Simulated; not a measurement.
The numbers below are computed, except where a source is named.
All-electron atom: He+ in 1s0.75 2s0.25 (fractional occupations, a model configuration).

Code: a radial shooting solver on a logarithmic mesh with Libxc functionals. Model: non-relativistic Kohn-Sham, PBE, spin-unpolarised, spherical densities, point nucleus; without spin polarisation the odd electron is poorly described.

Energy parts (hartree):
| part | energy |
|---|---|
| total | -1.58808 |
| kinetic | 1.57760 |
| electron-nucleus | -3.19899 |
| Hartree | 0.42375 |
| exchange-correlation | -0.39044 |

Orbitals (lengths in bohr, moments of r in powers of bohr; r(90%) holds 90 % of the orbital's charge):
| orbital | occ. | eigenvalue (hartree) | <r^4> | <r> | r(90%) |
|---|---|---|---|---|---|
| 1s | 0.75 | -1.59605 | 1.564 | 0.7596 | 1.36 |
| 2s | 0.25 | -0.28614 | 345.5 | 3.513 | 5.37 |

The highest occupied level is 2s at -7.786 eV. The density falls to 0.001 e/bohr^3 at r = 2.53 bohr. Summed over all electrons, <r^2> = 4.183 bohr^2, which gives a Langevin (diamagnetic) susceptibility term of -3.31 x 10^-6 cm^3/mol. The electron density at the nucleus is 1.999 e/bohr^3.

Run time: the calculation behind this took 0.03 s (wall time) on one thread (processor not recorded).
